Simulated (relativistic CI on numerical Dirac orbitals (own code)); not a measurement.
Radial Dirac CI calculation of Md VIII: levels, rates and radial parameters.

Command:

```sh
python run_levels.py task.json out
```

Input:

```
atom Md  Z=101  charge=7  electrons=94
nucleus A=258  rms_radius_fm=5.8921
hamiltonian dirac-coulomb  breit=on  qed=on  c_scale=1
orbitals kli  potential=per-configuration
slater_scale 1
correlation none
mixing on
configurations
  [Rn] 5f8
  [Xe] 4f14 5d10 5f10 6s2 6p4
  [Xe] 4f14 5d10 5f9 6s2 6p5
  [Rn] 5f7 7s
  [Xe] 4f14 5d10 5f10 6s 6p5
  [Xe] 4f14 5d10 5f9 6s 6p6
  [Rn] 5f7 8s
end
```

Hardware: one thread of Neoverse-V1, on a shared host. Rates were computed among at most 500 levels.

How large is the problem, and how long does it take?

5906 determinants at the lowest M give 5906 levels; 66 SCF iterations in all; about 8.1 s of CPU and 0.26 GiB at the peak.
